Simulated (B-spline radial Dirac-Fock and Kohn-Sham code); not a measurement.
## Photoemission from Fr at 6240 eV, detector at θ = 30°, φ = 0°

System: atomic francium, [Rn] 7s1. These are calculated numbers from an atomic code on a B-spline grid; the model is Dirac-Hartree-Slater photoionisation with a Latter tail; cross sections with all multipoles, angular parameters from the dipole term and its interference with E2. Thresholds are tabulated edges, those marked * orbital energies of the model. For linearly polarised light dσ/dΩ = σ/(4π) [1 + β P₂(cos θ) + (δ + γ cos²θ) sin θ cos φ], with θ from the polarisation vector and φ the angle between the beam and the projection of the electron momentum on the plane normal to the polarisation. The dipole factor is 1 + βP₂ and the non-dipole term is the rest of the bracket. Open shells are filled statistically over j.

Input file task.json (cfg lists n, l and occupation; rrms is the nuclear radius in fm):

```json
{"items": [{
  "Z": 87,
  "q": 0,
  "cfg": [[1, 0, 2], [2, 0, 2], [2, 1, 6], [3, 0, 2], [3, 1, 6], [3, 2, 10], [4, 0, 2], [4, 1, 6], [4, 2, 10], [4, 3, 14], [5, 0, 2], [5, 1, 6], [5, 2, 10], [6, 0, 2], [6, 1, 6], [7, 0, 1]],
  "A": 223,
  "rrms": 5.6951,
  "do": "xps",
  "hv": [68.3, 85.1, 101.0, 102.0, 184.0, 199.0, 214.0, 296.0, 300, 400, 505.0, 600, 1000, 1486.9, 1520.0, 1570.0, 1620.0, 2540.0, 2850.0, 4000, 4390.0, 6240.0, 7130.0, 8047.8, 9251.7, 9860.0, 10100.0, 11400.0, 11500.0, 13700.0],
  "edges": {"K": 101137.0, "L1": 18639.0, "L2": 17907.0, "L3": 15031.0, "M1": 4652.0, "M2": 4327.0, "M3": 3663.0, "M4": 3136.0, "M5": 3000.0, "N1": 1153.0, "N2": 980.0, "N3": 810.0, "N4": 603.0, "N5": 577.0, "N6": 268.0, "N7": 268.0, "O1": 234.0, "O2": 182.0, "O3": 140.0}
}]}
```

Launch: `python xray2_run.py task.json out`

```
subshell  threshold (eV)   σ (kb)     β      γ       δ  dipole factor  non-dipole term  dσ/dΩ (kb/sr)
      3s          4652.0     10.4  1.83   0.90  -0.002          2.146           +0.337           2.06
   3p1/2          4327.0     15.5  1.47   0.20   0.015          1.919           +0.081           2.47
   3p3/2          3663.0     33.4  1.55  -0.05   0.014          1.971           -0.013           5.20
   3d3/2          3136.0     34.6  1.25   0.22   0.093          1.780           +0.130           5.26
   3d5/2          3000.0     46.0  1.23   0.34   0.088          1.771           +0.172           7.11
      4s          1153.0     3.35  1.87   0.11  -0.004          2.166           +0.040          0.588
   4p1/2           980.0     4.26  1.68   0.01  -0.008          2.052           -0.001          0.696
   4p3/2           810.0     8.30  1.74   0.01   0.013          2.089           +0.009           1.39
   4d3/2           603.0     6.58  1.40   0.60   0.079          1.875           +0.266           1.12
   4d5/2           577.0     8.72  1.30   0.67   0.081          1.812           +0.293           1.46
   4f5/2           268.0     1.60  0.93   1.17   0.260          1.581           +0.570          0.274
   4f7/2           268.0     1.96  0.90   1.19   0.266          1.560           +0.578          0.334
      5s           234.0    0.838  1.87   0.02  -0.004          2.170           +0.006          0.145
   5p1/2           182.0    0.968  1.71   0.03  -0.009          2.066           +0.008          0.160
   5p3/2           140.0     1.80  1.77   0.05   0.013          2.104           +0.024          0.306
   5d3/2          68.19*     1.07  1.42   0.66   0.075          1.885           +0.286          0.185
   5d5/2          62.89*     1.40  1.30   0.72   0.079          1.814           +0.311          0.236
      6s          32.16*    0.151  1.87   0.01  -0.004          2.171            0.000         0.0261
   6p1/2          18.81*    0.140  1.71   0.04  -0.009          2.068           +0.010         0.0232
   6p3/2          13.66*    0.238  1.77   0.05   0.013          2.107           +0.027         0.0403
      7s           3.72*  0.00489  1.87   0.00  -0.004          2.171            0.000       0.000845
```
